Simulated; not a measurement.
The numbers below are computed, except where a source is named.
Task: Coulomb parameter of the 3d shell of the manganese ion Mn3+ in the model configuration [Ar] 3d3 4s1, as a second difference U = [E(n + 0.25) + E(n - 0.25) - 2 E(n)] / (0.25)^2 with all orbitals relaxed. "Bare": the charge of the atom changes with n. "Screened": the 4s shell takes up the change at fixed total charge, which measures U(3d,3d) + U(4s,4s) - 2 U(3d,4s). Level of theory: Dirac Kohn-Sham, PBE, spin-unpolarised, spherical densities, point nucleus; open shells are shared between the two j in proportion to 2j + 1 (a radial shooting solver on a logarithmic mesh with Libxc functionals). Estimate both.

Result: U(bare) = 19.444 eV, U(screened by 4s) = 4.882 eV.

Time and hardware: 5 timed runs behind this took 0.07 to 0.08 s of wall time each (median 0.08 s), on one thread (processor not recorded).
